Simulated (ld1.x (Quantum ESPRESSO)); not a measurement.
**Cutoff test, polonium (Po), TM**

ld1.x (Quantum ESPRESSO) 7.5 input, shortened:

```
&input
   title='Po', zed=84., rel=1, dft='PBE', iswitch=3,
   config='[Xe] 4f14 5d10 6s2 6p2'
 /
 &inputp
   pseudotype=2, tm=.true., lloc=1,
   nlcc=.false.
 /
2
6S  1  0   2.00   0.00  1.85  1.85  0.0
6P  2  1   2.00   0.00  2.25  2.25  0.0
 &test
   configts(1)='6s2 6p2'
 /
```

The pseudo-atom Hamiltonian at the reference potential is diagonalised in spherical Bessel functions j_l(qr) that vanish at 20 bohr, with q² up to the cutoff. All-electron valence levels (Ry): 6s -2.4966, 6p -1.5550.

How do the lowest levels (Ry) of each channel move with the cutoff, and are there ghosts?

```tsv
cutoff (Ry)	s #1	s #2	p #1	d #1	f #1	f #2	Σ f·Δε (mRy)
8	-2.4254	-0.7664	-1.5272	-0.8422	-0.3392	-0.1850	197.9
12	-2.4772	-0.7813	-1.5493	-0.8454	-0.3393	-0.1852	50.1
18	-2.4806	-0.7823	-1.5538	-0.8491	-0.3395	-0.1852	34.4
25	-2.4888	-0.7840	-1.5543	-0.8494	-0.3395	-0.1853	16.8
30	-2.4939	-0.7850	-1.5548	-0.8494	-0.3396	-0.1853	5.7
40	-2.4960	-0.7855	-1.5549	-0.8496	-0.3396	-0.1853	1.3
50	-2.4962	-0.7855	-1.5550	-0.8496	-0.3396	-0.1853	0.8
60	-2.4965	-0.7856	-1.5550	-0.8496	-0.3396	-0.1853	0.2
400	-2.4966	-0.7856	-1.5550	-0.8496	-0.3396	-0.1853	0.0
```

Result: no extra level below or beside the all-electron valence levels (s, p, d, f tested); 10 mRy is reached at 30 Ry and 1 mRy at 50 Ry.

Time and hardware: the calculation behind this needed 1.6 s of wall time on one thread (processor not recorded).
